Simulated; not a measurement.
Reactions of `B[SiH](O)[SiH3]`.

Program: an electronic-structure code. Geometries: PBE0-D4/def2-TZVP. ΔE: electronic, gas phase. CBS: MP2 limit from def2 TZ/QZ plus the TZ coupled-cluster correction, frozen cores. This one scheme is used for every species. DFT in def2-TZVPP. No spin–orbit coupling; open shells (•) take unrestricted orbitals. Elements past krypton have def2 core potentials. For Ge, Te outer-core shells are correlated without core-valence functions, which leaves a few kJ/mol of doubt a bond. Scalar relativity is left out up to krypton. One conformer a species, not always the lowest.

| reaction | ωB97X-V (kcal/mol) | CCSD(T)/CBS(def2) (kcal/mol) |
| --- | --- | --- |
| `B[SiH](O)[SiH3]` + CH₃OH → `CO[SiH](O)[SiH3]` + BH₃ | -29.9 | -29.9 |
| `B[SiH](O)[SiH3]` + BH₃ → `B[SiH](B)O` + SiH₄ | 3.4 | 3.6 |
| `B[SiH](O)[SiH3]` + HCl → `B[SiH]([SiH3])Cl` + H₂O | -3.9 | -4.8 |
| `B[SiH](O)[SiH3]` + H₂ → `B[SiH2]O` + SiH₄ | -4.7 | -4.1 |
| `B[SiH](O)[SiH3]` + `CC[TeH]` → `CC[Te][SiH3]` + `B[SiH2]O` | -12.4 | -13.8 |
| `B[SiH](O)[SiH3]` + CH₄ → `B[SiH](C)[SiH3]` + H₂O | 20.8 | 19.6 |
| `B[SiH](O)[SiH3]` → `[BH2]`• + `O[SiH][SiH3]`• | 89.5 | 88.6 |
| `B[SiH](O)[SiH3]` + `C[NH][GeH3]` → `C[N]([SiH3])[GeH3]` + `B[SiH2]O` | -11.9 | -12.6 |
| `B[SiH](O)[SiH3]` + H₂ → `B[SiH2][SiH3]` + H₂O | 12.6 | 12.1 |
| `B[SiH](O)[SiH3]` + `[OH][AlH2]` → `O[SiH]([SiH3])[O][AlH2]` + BH₃ | -34.1 | -34.5 |

Largest T1 diagnostic: 0.016, for `O[SiH][SiH3]`•.

Wall-clock times of runs on species here (2 to 13 atoms): PBE0-D4/def2-TZVPP single point (22 runs), 0.05 to 20 s each; PBE0-D4/def2-TZVP vibrational analysis (22 runs), 0.15 s to 9.5 min each. They ran on 2 to 4 threads of various AMD EPYC, Arm Neoverse and Intel Xeon processors (where recorded). Some hosts were shared, and the program was a development build.
